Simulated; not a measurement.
Consider the formal exchange of groups at the Si–Br bond: `Br[SiH]1[NH][AlH]1` + `C=C(Cl)[SeH]` → `[SeH][SiH]1[NH][AlH]1` + `C=C(Cl)Br`.

Calculated with an electronic-structure code (gas phase, PBE0-D4/def2-TZVP geometries, no zero-point term in ΔE). CBS: MP2 limit from def2 TZ/QZ plus the TZ coupled-cluster correction, frozen cores. Functionals use def2-TZVPP. B3LYP here is the variant with VWN-RPA as its local correlation; programs differ in this. For Br, Se outer-core shells are correlated without core-valence functions, which leaves a few kJ/mol of doubt a bond. Scalar relativity is left out up to krypton. One conformer a species, not always the lowest.

```json
{"level": "revPBE-D4", "ΔE (eV)": "0.49"}
{"level": "B3LYP-D4", "ΔE (eV)": "0.54"}
{"level": "r2SCAN0-D4", "ΔE (eV)": "0.55"}
{"level": "B2PLYP", "ΔE (eV)": "0.55"}
```

(1) What does CCSD(T)/CBS give? (An estimate is asked.)

Largest T1 diagnostic among the species: 0.012.

Answers

(1) The calculation gave: +0.55 eV. The listed levels differ from it by -0.06, -0.01, 0.00, 0.00 eV.

In def2-TZVPP, CCSD(T) changes the Hartree–Fock value by −0.10 eV (the triples alone add −0.02 eV) and MP2 changes it by −0.09 eV. From PBE to PBE0 (25 % exact exchange), in def2-TZVPP and without D4, ΔE moves by +0.03 eV. Leaving LDA and LC-ωPBE aside and taking each functional with its dispersion term where it has one, the values, not all of them listed here, spread over 0.10 eV, from PBE-D4 to BHLYP-D4.

CCSD(T)/CBS has its own doubt, a few kJ/mol and more with outer-core shells, so smaller differences from it don't rank the levels.

Wall-clock times of runs on species here (6 to 8 atoms): revPBE-D4/def2-TZVPP single point (4 runs), 1.1 to 2.8 s each; LC-wPBE/def2-TZVPP single point (3 runs), 2 to 3.4 s each; r2SCAN0-D4/def2-TZVPP single point (4 runs), 2.8 to 7 s each; PBE0-D4/def2-TZVP vibrational analysis (4 runs), 54 s to 2.5 min each. They ran on 2 to 4 threads of various Arm Neoverse and Intel Xeon processors (where recorded). Some hosts were shared, so the times are rough. The program was a development build.
